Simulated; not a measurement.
Values are calculated unless marked as measured or tabulated.
Ionisation of neutral californium, [Rn] 5f10 7s2, to [Rn] 5f10 7s1 as the strength of local exchange is varied. Level of theory: scalar-relativistic Kohn-Sham, Slater X-alpha exchange (alpha = 2/3 is LDA exchange), no correlation, spin-polarised, spherical densities, point nucleus; open shells are filled with parallel spins first (spin-orbit coupling, left out, can overturn this in heavy ions) (a radial shooting solver on a logarithmic mesh with Libxc functionals).

alpha  E(Cf) (hartree)  exchange (hartree)  IE (eV)  -e of the level emptied (eV)  <r> of it (bohr)
0.667      -32919.5293           -504.1793    5.466                    3.208 (7s)             4.062
0.732      -32969.1604           -554.2003    5.751                    3.503 (7s)             3.990
0.762      -32992.0939           -577.3394    5.886                    3.644 (7s)             3.957
0.806      -33025.7604           -611.3367    6.089                    3.856 (7s)             3.910
0.879      -33081.6964           -667.8981    6.435                    4.221 (7s)             3.834

NIST Atomic Spectra Database: 6.282 eV (measured). The Delta-SCF value meets it near alpha = 0.85. Open shells are spherical and high-spin; term and fine-structure splittings are not resolved. Spin-orbit splitting is averaged out at the scalar-relativistic level.

Timing: 10 timed runs behind this took 0.33 to 0.37 s of wall time each (median 0.36 s), on one thread (processor not recorded).
